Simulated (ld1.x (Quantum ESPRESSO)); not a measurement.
**Building the PAW potential for At (revPBE, scalar-relativistic).**

ld1.x (Quantum ESPRESSO) 7.5 was run on this input:

```
&input
   title='At', zed=85., rel=1, dft='REVPBE', iswitch=3,
   config='[Xe] 4f14 5d10 6s1.5 6p5.5',
   nld=3, rlderiv=1.70, eminld=-16.0, emaxld=5.0, deld=0.04
 /
 &inputp
   pseudotype=3, lpaw=.true., tm=.true., lloc=-2, rcloc=1.10,
   nlcc=.true.,
   which_augfun='BESSEL', rmatch_augfun=0.90,
   file_pseudopw='At.UPF', file_wfcaegen='ae.wfc', file_wfcncgen='nc.wfc', file_beta='beta', file_chi='chi', file_wfcusgen='us.wfc'
 /
6
5S  1  0   2.00   0.00  1.10  1.45  0.0
6S  2  0   1.50   0.00  1.10  1.45  0.0
5P  2  1   6.00   0.00  1.15  1.50  0.0
6P  3  1   5.50   0.00  1.15  1.50  0.0
5D  3  2  10.00   0.00  1.35  1.55  0.0
5D  3  2   0.00  -0.75  1.35  1.55  0.0
 &test
   configts(1)='5s2 5p6 5d10 6s1.5 6p5.5'
 /
```

Command:

```bash
ld1.x < At.in > At.out
```

Resulting log (shortened: banner, matrices, multipoles, cross overlaps and the repeated all-electron block are left out):

```
Program LD1 v.7.5
     --------------------------- All-electron run ----------------------------

     At
     scalar relativistic calculation

     atomic number is 85.00
     dft =REVPBE   lsd =0 sic =0 latt =0  beta=0.20 tr2=1.0E-14
     Exchange-correlation= REVPBE
                           (   1   4   4   4   0   0   0)
     mesh =1285 r(mesh) = 100.21809 a.u. xmin = -7.00 dx = 0.01250
     1 Ry =  13.60569312 eV, c = 137.03599908

     n l     nl                  e(Ry)          e(Ha)          e(eV)
     1 0     1S 1( 2.00)     -7052.0323     -3526.0161    -95947.7867
     2 0     2S 1( 2.00)     -1278.4969      -639.2485    -17394.8367
     2 1     2P 1( 6.00)     -1086.8953      -543.4476    -14787.9634
     3 0     3S 1( 2.00)      -311.9863      -155.9932     -4244.7900
     3 1     3P 1( 6.00)      -257.6499      -128.8249     -3505.5054
     4 0     4S 1( 2.00)       -73.5337       -36.7668     -1000.4766
     4 1     4P 1( 6.00)       -55.7465       -27.8733      -758.4703
     3 2     3D 1(10.00)      -204.8957      -102.4479     -2787.7485
     5 0     5S 1( 2.00)       -13.7678        -6.8839      -187.3206
     5 1     5P 1( 6.00)        -8.6455        -4.3228      -117.6286
     4 2     4D 1(10.00)       -35.9788       -17.9894      -489.5160
     4 3     4F 1(14.00)       -14.3537        -7.1768      -195.2917
     5 2     5D 1(10.00)        -2.9666        -1.4833       -40.3630
     6 0     6S 1( 1.50)        -1.4541        -0.7270       -19.7835
     6 1     6P 1( 5.50)        -0.5098        -0.2549        -6.9359

     final scf error:  2.6E-16 reached in  26 iterations

     Etot =  -45736.279135 Ry,  -22868.139567 Ha, -622273.778494 eV

     Ekin =   52289.631683 Ry,   26144.815841 Ha,  711436.682187 eV
     Encl = -114634.846284 Ry,  -57317.423142 Ha,-1559686.539740 eV
     Eh   =   17432.027721 Ry,    8716.013860 Ha,  237174.819677 eV
     Exc  =    -823.092254 Ry,    -411.546127 Ha,  -11198.740618 eV

     normalization and overlap integrals

     s(1S/1S) =  1.000000  <r> =   0.0153  <r2> =    0.0003  r(max) =   0.0093
     s(2S/2S) =  1.000000  <r> =   0.0643  <r2> =    0.0049  r(max) =   0.0541
     s(2P/2P) =  1.000000  <r> =   0.0588  <r2> =    0.0042  r(max) =   0.0454
     s(3S/3S) =  1.000000  <r> =   0.1658  <r2> =    0.0315  r(max) =   0.1526
     s(3P/3P) =  1.000000  <r> =   0.1685  <r2> =    0.0329  r(max) =   0.1545
     s(4S/4S) =  1.000000  <r> =   0.3632  <r2> =    0.1488  r(max) =   0.3438
     s(4P/4P) =  1.000000  <r> =   0.3884  <r2> =    0.1713  r(max) =   0.3614
     s(3D/3D) =  1.000000  <r> =   0.1528  <r2> =    0.0273  r(max) =   0.1265
     s(5S/5S) =  1.000000  <r> =   0.7885  <r2> =    0.6956  r(max) =   0.7370
     s(5P/5P) =  1.000000  <r> =   0.8948  <r2> =    0.9006  r(max) =   0.8248
     s(4D/4D) =  1.000000  <r> =   0.4064  <r2> =    0.1903  r(max) =   0.3706
     s(4F/4F) =  1.000000  <r> =   0.4177  <r2> =    0.2071  r(max) =   0.3270
     s(5D/5D) =  1.000000  <r> =   1.1206  <r2> =    1.4417  r(max) =   0.9703
     s(6S/6S) =  1.000000  <r> =   1.9461  <r2> =    4.2676  r(max) =   1.7029
     s(6P/6P) =  1.000000  <r> =   2.6050  <r2> =    7.7963  r(max) =   2.1594

     ------------------------ End of All-electron run ------------------------

     --------------------- Generating PAW atomic setup --------------------

      Generating local potential from pseudized AE potential:
      Matching radius rcloc =   1.1000
      Enforcing V''(0)=0 (lloc=-2)

      Local pseudo, rcloc= 1.113 Estimated cut-off energy=    25.43 Ry

      Computing core charge for nlcc:

       r > 0.63 : true rho core
       r < 0.63 : rho core = a sin(br)/r    a=  84.40  b=   4.30

      Integrated core pseudo-charge :  15.93
      Wfc-us  5S rcutus= 1.466  Estimated cut-off energy=    27.26 Ry
      Wfc-us  6S rcutus= 1.466  Estimated cut-off energy=    55.47 Ry
      Wfc-us  5P rcutus= 1.503  Estimated cut-off energy=    38.99 Ry
      Wfc-us  6P rcutus= 1.503  Estimated cut-off energy=    72.48 Ry
      Wfc-us  5D rcutus= 1.541  Estimated cut-off energy=    50.36 Ry
      Wfc-us  5D rcutus= 1.541  Estimated cut-off energy=    72.48 Ry

     Required augmentation: BESSEL   radius:    0.900000
     Suggested rho cutoff for augmentation: 122.52 Ry

     Estimated PAW energy =-1296.883913 Ryd

     ------------------- End of pseudopotential generation -------------------

     Computing logarithmic derivative in   1.69235
     Computing logarithmic derivative in   1.69235
     Computing the partial wave expansion
     R is outside the sphere for l=    0 j= 0.00
     R is outside the sphere for l=    0 j= 0.00
     R is outside the sphere for l=    1 j= 0.00
     R is outside the sphere for l=    1 j= 0.00
     R is outside the sphere for l=    2 j= 0.00
     R is outside the sphere for l=    2 j= 0.00

     ---------------------- Testing the pseudopotential ----------------------

     At
     scalar relativistic calculation

     atomic number is 85.00   valence charge is 25.00
     dft = SLA  PW   REVX PBC   lsd =0 sic =0 latt =0  beta=0.20 tr2=1.0E-14
     mesh =1285 r(mesh) = 100.21809 xmin = -7.00 dx = 0.01250

     n l     nl             e AE (Ry)        e PS (Ry)    De AE-PS (Ry)
     1 0     5S   1( 2.00)      -13.76781      -13.76707       -0.00074
     2 1     5P   1( 6.00)       -8.64555       -8.64493       -0.00062
     3 2     5D   1(10.00)       -2.96663       -2.96618       -0.00044
     2 0     6S   1( 1.50)       -1.45406       -1.45391       -0.00015
     3 1     6P   1( 5.50)       -0.50978       -0.50973       -0.00004

     eps = 2.7E-15  iter = 11

     Etot =  -45736.279135 Ry,  -22868.139567 Ha, -622273.778494 eV
     Etotps = -1296.883902 Ry,    -648.441951 Ha,  -17645.004393 eV

     Ekin =     821.959650 Ry,     410.979825 Ha,   11183.330756 eV
     Encl =   -1720.796703 Ry,    -860.398352 Ha,  -23412.631870 eV
     Ehrt =     425.047696 Ry,     212.523848 Ha,    5783.068514 eV
     Ecxc =    -823.094545 Ry,    -411.547273 Ha,  -11198.771793 eV
     (Ecc =     -56.809689 Ry,     -28.404844 Ha,    -772.935194 eV)

     ---------------------- End of pseudopotential test ----------------------
```

Generation and configuration tests took about 1.9 s on one core of a shared server CPU.
